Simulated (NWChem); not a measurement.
System: C₂H₅FOSi; SMILES F[C@@H]1CO[SiH2]1

```xyz
10

F      0.2794     1.9111     0.2905
C      0.0073     0.8106    -0.4841
C     -1.2760     0.0627    -0.0650
O     -0.7759    -1.2409     0.2649
Si     0.8466    -0.8361    -0.0006
H      0.0145     1.1147    -1.5436
H     -2.0352    -0.0115    -0.8623
H     -1.7294     0.5578     0.8117
H      1.7001    -0.8084     1.2212
H      1.5027    -1.6591    -1.0581
```
Atoms are numbered in this order, from 1.

All runs: NWChem. The geometry was optimised at PBE0/def2-SVP. Hybrids' shares of exact exchange are those that their runs print; pure functionals count as 0. The functionals differ in more than this share.

```csv
row,share of exact exchange,orbital gap (eV)
PBE/def2-TZVP,0.00,5.19
BLYP/def2-TZVP,0.00,5.23
TPSSh/def2-TZVP,0.10,withheld
B3LYP/def2-TZVP,0.20,7.12
PBE0/def2-TZVP,0.25,7.55
```

Q: Fit a straight line of the last column on the one before it, predict the withheld value, and compare with the run.

A: 
1. Means of the 4 shown rows: x = 0.113, y = 6.273. Slope Σ(x − x̄)(y − ȳ)/Σ(x − x̄)² = 0.4889/0.05188 = 9.424; intercept 5.212.
2. The shown rows scatter about the line by 0.020 (root mean square); the largest residual is +0.02, at B3LYP/def2-TZVP.
3. At x = 0.10 (TPSSh/def2-TZVP; inside the shown range) the line gives 6.15.
4. The run gives 6.47, +0.32 from the line, 15.7 times the scatter.
